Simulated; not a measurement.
Harmonic frequencies (cm⁻¹) at PBE0-D4/def2-TZVP from the program: 88, 111, 127, 247, 263, 313, 452, 605, 639, 803, 845, 1552, 3561, 3666, 3886.

Each molecule was computed in one conformer, which needn't be the lowest.

Q: Which molecule is it?
A. `[NH2][In]([OH])[Br]`
B. `[NH2][In]([SH])[Br]`
C. `C=[CH][In]([F])[Cl]`
D. `[OH][In]([OH])[SH]`

A: A.

Wall times of runs on species here: PBE0-D4/def2-TZVP vibrational analysis (4 runs), 65 s to 2 min each. They ran on 2 to 4 threads of AMD EPYC 7R13 or Arm Neoverse V2 (where recorded), plus one NVIDIA H100 GPU for one of the runs. Some shared hosts and GPUs; development build.
